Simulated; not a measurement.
Charge is removed step by step from the 1s1/2 level of Ca+, starting from [Ar] 4s1. Code: a radial shooting solver on a logarithmic mesh with Libxc functionals. Model: Dirac Kohn-Sham, PBE, spin-unpolarised, spherical densities, point nucleus. At the starting occupation the eigenvalue is -3955.9 eV. Estimate the energy to remove one whole electron from this level, the eigenvalue at the end, and how far E(n) bends from a straight line.

Answer. Delta-SCF 4073.4 eV; final eigenvalue -4190.6 eV; the deviation from the straight line is -29.370 eV at 0.5 electron removed, the largest on the grid computed. Slater's transition state (half an electron removed) gives 4073.5 eV. Integrating minus the eigenvalue over the occupation (Janak's theorem) gives 4073.4 eV. The mean slope of the eigenvalue, de/dn, is 235 eV per electron.

Time and hardware: 5 timed runs behind this needed 0.09 to 0.1 s of wall time each (median 0.1 s), on one thread (processor not recorded).
